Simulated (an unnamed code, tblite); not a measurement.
Cost and result up the ladder for Be porphine (C20H12BeN4) (37 atoms). Total charge 0; singlet. Geometry: PBE-D4/def2-SVP.

```xyz
37

C     1.0982   -3.5618   -2.0489
C     1.5359   -2.6396   -2.9604
C     1.2301   -1.3445   -2.4016
C     1.5335   -0.1567   -3.0514
C     1.2439    1.0918   -2.5199
C     1.5633    2.3232   -3.2016
C     1.1340    3.3341   -2.3848
C     0.5618    2.6976   -1.2226
C     0.0163    3.4143   -0.1671
C    -0.5362    2.8096    0.9529
C    -1.1022    3.5619    2.0469
C    -1.5425    2.6397    2.9573
C    -1.2353    1.3446    2.3992
C    -1.5371    0.1567    3.0496
C    -1.2430   -1.0917    2.5203
C    -1.5589   -2.3231    3.2035
C    -1.1269   -3.3340    2.3883
C    -0.5570   -2.6976    1.2250
C    -0.0133   -3.4143    0.1686
C     0.5347   -2.8096   -0.9535
N     0.6118   -1.4406   -1.1635
N    -0.6242   -1.3140    1.2988
N    -0.6145    1.4406    1.1625
N     0.6261    1.3140   -1.2980
H     1.1435   -4.6565   -2.0941
H     2.0244   -2.8002   -3.9289
H     2.0261   -0.2072   -4.0320
H     2.0539    2.3839   -4.1804
H     1.1899    4.4186   -2.5365
H     0.0218    4.5114   -0.2209
H    -1.1468    4.6566    2.0924
H    -2.0329    2.8003    3.9249
H    -2.0314    0.2069    4.0294
H    -2.0494   -2.3838    4.1824
H    -1.1801   -4.4185    2.5414
H    -0.0173   -4.5115    0.2229
Be   -0.0001   -0.0007   -0.0001
```

The unnamed code on 2 threads of AMD EPYC 7R13 on a shared host and a share (18 GiB) of an NVIDIA H100 80GB HBM3; xTB runs through tblite. Times are rough, summed over both states, and most runs start from the orbitals of an earlier one. PBE0-D4/def2-TZVP serves as the yardstick here, not as an exact answer. The other state is a triplet.

The xTB rows come from tblite. Single mean-field runs in def2-TZVP are fitted with def2-universal-jkfit. HOMO above LUMO, or a gap near zero within one spin, warns that the state may not be the lowest or that an electron is smeared out.

xTB has no spin-polarisation term.

```json
{"level": "GFN1-xTB", "functions": "124"}
{"level": "GFN2-xTB", "functions": "112"}
{"level": "PBE0-D4/def2-TZVP (with forces)", "functions": "835", "wall time": "32 s"}
{"level": "PBE-D4/def2-TZVP (with forces)", "functions": "835", "wall time": "38 s"}
```

**Question.** Estimate what each level gives for the vertical triplet (eV).

**Answer.** 
```json
{"level": "GFN1-xTB", "vertical triplet (eV)": "1.71", "difference from PBE0-D4/def2-TZVP (eV)": "-0.22", "remarks": "–"}
{"level": "GFN2-xTB", "vertical triplet (eV)": "1.76", "difference from PBE0-D4/def2-TZVP (eV)": "-0.17", "remarks": "–"}
{"level": "PBE0-D4/def2-TZVP (with forces)", "vertical triplet (eV)": "1.93", "difference from PBE0-D4/def2-TZVP (eV)": "0.00", "remarks": "–"}
{"level": "PBE-D4/def2-TZVP (with forces)", "vertical triplet (eV)": "1.97", "difference from PBE0-D4/def2-TZVP (eV)": "0.04", "remarks": "gap within one spin near zero (triplet)"}
```
